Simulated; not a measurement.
Results of a calculation; reference values are marked as such.
Ionisation of Cm2+, [Rn] 5f8, to Cm3+, [Rn] 5f7, under several functionals. Scalar-relativistic Kohn-Sham, spin-polarised, spherical densities, finite nucleus; open shells are filled with parallel spins first (spin-orbit coupling, left out, can overturn this in heavy ions); a radial shooting solver on a logarithmic mesh with Libxc functionals.

B86b exchange with PBE correlation: E(Cm2+) (hartree) -31200.7379; Exc (hartree) -511.7006; IE (eV) 21.372; -e(HOMO) (eV) 14.821; <r> HOMO (bohr) 1.307; IE error (eV) +1.272
LDA (Slater exchange, Perdew-Wang correlation): E(Cm2+) (hartree) -31183.6655; Exc (hartree) -494.7826; IE (eV) 21.799; -e(HOMO) (eV) 15.220; <r> HOMO (bohr) 1.304; IE error (eV) +1.699
LDA (Slater exchange, VWN5 correlation): E(Cm2+) (hartree) -31183.7053; Exc (hartree) -494.8227; IE (eV) 21.803; -e(HOMO) (eV) 15.224; <r> HOMO (bohr) 1.303; IE error (eV) +1.703
PW91: E(Cm2+) (hartree) -31201.2715; Exc (hartree) -512.2302; IE (eV) 21.464; -e(HOMO) (eV) 14.911; <r> HOMO (bohr) 1.308; IE error (eV) +1.364
AM05: E(Cm2+) (hartree) -31184.4709; Exc (hartree) -495.6166; IE (eV) 21.476; -e(HOMO) (eV) 14.900; <r> HOMO (bohr) 1.303; IE error (eV) +1.376
SCAN: E(Cm2+) (hartree) -31203.5202; Exc (hartree) -511.4010; IE (eV) 20.667; -e(HOMO) (eV) 14.247; <r> HOMO (bohr) 1.299; IE error (eV) +0.567
MS2 meta-GGA: E(Cm2+) (hartree) -31198.3635; Exc (hartree) -507.8697; IE (eV) 21.030; -e(HOMO) (eV) 14.612; <r> HOMO (bohr) 1.306; IE error (eV) +0.930
XLYP: E(Cm2+) (hartree) -31201.6094; Exc (hartree) -512.5224; IE (eV) 21.290; -e(HOMO) (eV) 14.760; <r> HOMO (bohr) 1.316; IE error (eV) +1.190
BLYP: E(Cm2+) (hartree) -31200.1720; Exc (hartree) -511.0974; IE (eV) 21.263; -e(HOMO) (eV) 14.727; <r> HOMO (bohr) 1.314; IE error (eV) +1.163
exchange-only LDA: E(Cm2+) (hartree) -31173.4741; Exc (hartree) -484.4997; IE (eV) 19.874; -e(HOMO) (eV) 13.412; <r> HOMO (bohr) 1.319; IE error (eV) -0.226

NIST Atomic Spectra Database: 20.1 eV (semi-empirical). Closest: exchange-only LDA. The Delta-SCF values span 1.93 eV, the total energies 30.05 hartree. The highest occupied level is 5f. Open shells are spherical and high-spin; term and fine-structure splittings are not resolved. Spin-orbit splitting is averaged out at the scalar-relativistic level.

Run times: 20 timed runs behind this took 0.31 to 0.39 s of wall time each (median 0.36 s), on one thread (processor not recorded).
